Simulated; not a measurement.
Values are calculated unless marked as measured or tabulated.
Question: The neptunium ion Np78+, [Ne] 3s2 3p3. Level of theory: non-relativistic Kohn-Sham, exchange-only LDA, spin-polarised, spherical densities, point nucleus (a radial shooting solver on a logarithmic mesh with Libxc functionals). Every spin shell is full or empty, so the densities are truly spherical. Functionals are evaluated on that one density, not self-consistently. Rank these exchange functionals by their error against the exact value of the orbitals, and give that value: LDA, B88, PBE, OPTX, WC, SOGGA, B86b, revTPSS, TASK.

Answer: Exact: -186.413 hartree. From best to worst, with 100 (|E| - |E exact|)/|E exact| (equal figures are ties): B86b +0.12, B88 +0.13, PBE -0.44, OPTX +0.58, revTPSS -0.71, WC -1.25, TASK -2.86, SOGGA -3.03, LDA -6.84.

Cost: the calculation behind this needed 0.15 s on one thread of Arm Neoverse N1. The host was shared, so the time is rough.
